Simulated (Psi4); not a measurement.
C2H9AlN, charge +2, doublet, at a GFN2-xTB geometry of the parent state (such geometries of metal compounds can be far from the true shape) (a state made from the parent by changing its charge; the spin is typed, not shown lowest).

Input for Psi4:
```
memory 2 GB

molecule {
2 2
  Al    0.01199329    0.34667919    0.08755376
  C     1.48758980    0.97761759   -1.04554454
  H     2.45137424    0.54729738   -0.74320267
  H     1.60350287    2.06685546   -1.00634165
  H     1.33428592    0.71009673   -2.09994981
  C    -1.44310664    0.44948260    1.40355889
  H    -2.37780839    0.02622469    1.01099351
  H    -1.66067687    1.48159817    1.70148486
  H    -1.20536768   -0.09981917    2.32396150
  N    -0.05153868   -1.66689595   -0.41781603
  H    -0.72496371   -1.85202661   -1.16430651
  H    -0.33018681   -2.25999863    0.36733153
  H     0.84779964   -2.02138680   -0.75154347
}

set basis 6-31g
set reference uks

energy('pbe0')
print_variables()
```

Question: Estimate the number of basis functions that PBE0/6-31G (Psi4) returns for this input.

Answer: 58

Question: What total energy does PBE0/6-31G give?

Answer: -377.7299 Eh

Question: What is the computed <S^2> (PBE0/6-31G)?

Answer: 0.765

Question: What nuclear repulsion energy does PBE0/6-31G give?

Answer: 158.7103 Eh

These values belong to the state on which the SCF converged, which isn't shown to be the lowest.
